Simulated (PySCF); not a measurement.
# Simulated characterisation data

Theory: shieldings: GIAO PBE0/pcSseg-1, GFN2-xTB structure, in PySCF 2.14 (non-relativistic, no solvent model, one conformer, averaged over atoms made equivalent by symmetry, fast rotation or ring inversion).

Referencing at the same level of theory: ¹H (σ = 31.72 ppm), ¹³C (σ = 186.93 ppm) against TMS. Splittings of carbon signals by F and P are missing where no couplings were computed. Where no couplings were computed, multiplicities follow the n + 1 count of equivalent neighbours, and m marks all less simple cases (inequivalent or close neighbours, rings, F or P nearby). Shifts are as computed. Against solution values, carbons near 30 ppm lie about +3 ppm off and those near 130 ppm about +5 ppm. Of 1211 compounds with measured shifts, 218 miss one by over three times the rms of a fit or turn the order of signals round; such compounds aren't used in these exercises. OH and NH positions are gas-phase values without hydrogen bonding to other molecules.

**1.** `InChI=1S/C5H8N2O/c1-4(2)5-7-6-3-8-5/h3-4H,1-2H3`. ¹H NMR (400 MHz, computed): δ 8.09 (s, 1H), 3.10 (sept, 1H), 1.52 (d, 6H). ¹³C{¹H} NMR (computed): δ 179.9 (C), 156.5 (CH), 30.7 (CH), 25.2 (CH3).

**2.** `CN(C)[Si@H](F)N[SiH3]`, C$_{2}$H$_{11}$FN$_{2}$Si$_{2}$. ¹H NMR (400 MHz, computed): δ 4.80 (m, 1H), 4.75 (s, 3H), 2.63 (s, 6H), 0.53 (br s, 1H). ¹³C{¹H} NMR (computed): δ 38.4.

**3.** `C[C@H]1C[P@](=O)(C(F)(F)F)C1`, C$_{5}$H$_{8}$F$_{3}$OP. ¹H NMR (400 MHz, computed): δ 3.04 (m, 2H), 2.34 (m, 2H), 2.01 (m, 1H), 1.29 (d, 3H). ¹³C{¹H} NMR (computed): δ 131.7 (C), 47.8 (CH2), 25.9 (CH3), 20.0 (CH).

Time and hardware: 3 timed runs behind this (PBE0/pcSseg-1 NMR shielding; inputs of 16 to 18 atoms) took 23 s to 1.9 min of wall time each, on one thread of Arm Neoverse V2 (where recorded). Some hosts were shared with other jobs, which can slow a run.
